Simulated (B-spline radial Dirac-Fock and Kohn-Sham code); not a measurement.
K-shell conversion coefficients of Bh against transition energy

Calculated with a radial finite-basis atomic code, using a Dirac-Hartree-Slater potential of the neutral atom with a Latter tail (no hole, which puts coefficients of high multipoles low close above an edge), finite nucleus with surface currents. Subshells within 1 keV of threshold and pair formation are left out.

```csv
energy (keV),E2,E3,E4,M1,M2,M4
193,0.103,0.0875,0.0571,10.5,24.1,12.6
200,0.108,0.109,0.0882,9.49,21.6,14.6
219,0.113,0.154,0.179,7.34,16.4,17.7
240,0.111,0.184,0.264,5.67,12.4,18.0
312,0.0920,0.198,0.375,2.72,5.61,12.3
325,0.0882,0.194,0.374,2.43,4.96,11.2
489,0.0526,0.124,0.254,0.781,1.50,3.75
500,0.0510,0.121,0.246,0.735,1.40,3.51
632,0.0362,0.0845,0.168,0.386,0.725,1.75
699,0.0311,0.0717,0.140,0.292,0.549,1.30
1000,0.0177,0.0391,0.0716,0.109,0.210,0.456
1010,0.0174,0.0384,0.0703,0.106,0.205,0.444
1800,0.00663,0.0137,0.0230,0.0210,0.0468,0.0923
1870,0.00621,0.0128,0.0214,0.0188,0.0425,0.0836
2000,0.00552,0.0113,0.0188,0.0155,0.0360,0.0704
```

Problem. How fast do they fall between 1800 and 2000 keV?

Solution. As powers of the energy: E2 E^-1.75, E3 E^-1.82, E4 E^-1.93, M1 E^-2.88, M2 E^-2.50, M4 E^-2.57.
